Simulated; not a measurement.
The numbers below are computed, except where a source is named.
Q: Fr2+, 85 electrons, occupied as [Hg] 6p5. Code: a radial shooting solver on a logarithmic mesh with Libxc functionals. Model: Dirac Kohn-Sham, BP86, spin-unpolarised, spherical densities, finite nucleus; open shells fill j = l - 1/2 first; Fermi nuclear charge, rms radius 5.6951 fm. Some entries of the table are withheld. Estimate them.

orbital,occ.,eigenvalue (Ry),r(max) (bohr),<r^2> (bohr^2)
1s1/2,2,-7432.751,(1),0.0003058
2s1/2,2,-1359.427,0.05277,0.004545
2p1/2,2,-1309.411,0.03815,0.003164
2p3/2,4,-1095.549,0.04646,0.004337
3s1/2,2,-336.1640,0.1486,0.02939
3p1/2,2,-313.2511,0.1380,0.02654
3p3/2,4,-264.7287,0.1546,0.03276
3d3/2,4,-227.3398,0.1195,0.02477
3d5/2,6,-217.2283,0.1239,0.02644
4s1/2,2,-82.19698,0.3322,0.1385
4p1/2,2,-72.01880,0.3287,0.1391
4p3/2,4,-59.74467,0.3617,0.1684
4d3/2,4,(2),0.3509,0.1710
4d5/2,6,(3),0.3606,0.1807
4f5/2,6,-19.36049,0.3121,0.1839
4f7/2,8,-18.80038,0.3165,0.1891
5s1/2,2,-17.38700,0.7050,0.6303
5p1/2,2,-13.64356,(4),0.6999
5p3/2,4,-11.01141,(5),0.8538
5d3/2,4,-5.59620,0.8931,1.176
5d5/2,6,-5.23027,0.9191,1.253
6s1/2,2,-3.20170,1.574,3.386
6p1/2,2,-2.23908,1.756,4.424
6p3/2,3,-1.86894,1.965,5.534

A: 
(1) 1s1/2 r(max) (bohr): 0.008954
(2) 4d3/2 eigenvalue (Ry): -43.22851
(3) 4d5/2 eigenvalue (Ry): -40.94470
(4) 5p1/2 r(max) (bohr): 0.7311
(5) 5p3/2 r(max) (bohr): 0.8042

Run time: the calculation behind this took 0.13 s of wall time on one thread (processor not recorded).
